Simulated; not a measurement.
Redistribution: CBr2ClF + C2H4F2 → CHBrClF + C2H3BrF2

Species: CBr2ClF (dibromochlorofluoromethane) `FC(Cl)(Br)Br`, singlet; C2H4F2 `FCCF`, singlet; CHBrClF (bromochlorofluoromethane) `FC(Cl)Br`, singlet; C2H3BrF2 `FCC(F)Br`, singlet. The partners trade Br for H; both sit on C, so the bond types are kept.

Shapes, held fixed at every level: PBE0-D4/def2-TZVP. Flexible molecules stand in one conformer, not always the lowest. Programs: an electronic-structure code. Electronic energies: no zero-point or thermal term.

Task: Estimate ΔE of this reaction.

Result: The highest level, CCSD(T)/def2-TZVPP, gives ΔE = -32.0 kJ/mol; the levels span -34.3 to -26.3. The column of differences is taken from that level and isn't an error. No measured value is set beside it here. Relativity is left out for Br unless named. Correlated rows may include outer-core shells of Br, which these sets cover unevenly. Core time is wall time times threads, on shared x86 and Arm servers, and rough.

| level | kind | ΔE (kJ/mol) | less CCSD(T)/def2-TZVPP | core time (sum over the molecules) |
| --- | --- | --- | --- | --- |
| PBE-D4/def2-TZVPP | GGA | -26.3 | +5.7 | 21 s |
| r2SCAN-D4/def2-TZVPP | meta-GGA | -30.2 | +1.8 | 41 s |
| B3LYP-D4/def2-TZVPP | global hybrid | -28.8 | +3.2 | 39 s |
| PBE0-D4/def2-TZVPP | global hybrid | -30.2 | +1.8 | 29 s |
| wB97X-V/def2-TZVPP | range-separated hybrid | -30.6 | +1.4 | 66 s |
| MP2/def2-TZVPP | perturbation theory | -26.3 | +5.7 | – |
| CCSD/def2-TZVPP | coupled cluster or CI | -34.3 | -2.3 | – |
| CCSD(T)/def2-TZVPP | coupled cluster or CI | -32.0 | 0.0 | 16 min |

Timing: 27 timed runs behind this (inputs of 5 to 8 atoms) took 0.9 s to 1.9 min of wall time each (median 3.4 s), on 2 to 4 threads of AMD EPYC 7B13 or Arm Neoverse V2 (where recorded). For example: PBE-D4/def2-TZVPP single point (4 runs), 0.9 to 1.8 s each; CCSD(T)/def2-TZVPP single point (4 runs), 22 s to 1.9 min each. Each time covers all that its run computed. Some hosts were shared, so the times are rough. The program was a development build.
